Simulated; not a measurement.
Reaction (cleavage of the Si–B bond): `CNB[SiH3]` + `[OH][Ga]([Br])[Br]` → `[SiH3][O][Ga]([Br])[Br]` + `BNC`

Computed with an electronic-structure code on PBE0-D4/def2-TZVP structures; ΔE is electronic, products minus reactants. CCSD(T)/CBS is the MP2 limit (def2-TZVPP, def2-QZVPP) plus CCSD(T) − MP2 in def2-TZVPP, frozen cores. Functionals use def2-TZVPP. For Br, Ga outer-core shells are correlated without core-valence functions, which leaves a few kJ/mol of doubt a bond. Scalar relativity is left out up to krypton. One conformer a species, not always the lowest.

| level | ΔE (kJ/mol) |
| --- | --- |
| BLYP-D4 | -105.4 |
| SCS-MP2/def2-TZVPP | -123.6 |

(1) What does CCSD(T)/CBS give? (An estimate is asked.)

Largest T1 diagnostic among the species: 0.014.

Answers

(1) The program gave: -112.2 kJ/mol. The listed levels differ from it by 6.8, -11.4 kJ/mol.

From BLYP to BHLYP (50 % exact exchange), in def2-TZVPP and without D4, ΔE moves by −21.3 kJ/mol. Leaving LDA and LC-ωPBE aside and taking each functional with its dispersion term where it has one, the values, not all of them listed here, spread over 41.9 kJ/mol, from BHLYP-D4 to revPBE-D4. At CCSD(T), def2-SVP lies +7.7 kJ/mol from the extrapolated value and def2-TZVPP −0.0 kJ/mol.

CCSD(T)/CBS has its own doubt, a few kJ/mol and more with outer-core shells, so smaller differences from it don't rank the levels.

Wall times of runs on species here (5 to 12 atoms): revPBE-D4/def2-TZVPP single point (4 runs), 0.75 to 5 s each on 2 to 4 threads; PBE0-D4/def2-TZVP vibrational analysis (4 runs), 28 s to 3.5 min each on 2 to 4 threads, plus one NVIDIA H100 GPU for one of the runs. They ran on Arm Neoverse V1 or Arm Neoverse V2 (where recorded). Some hosts and some GPUs were shared, so the times are rough. The program was a development build.
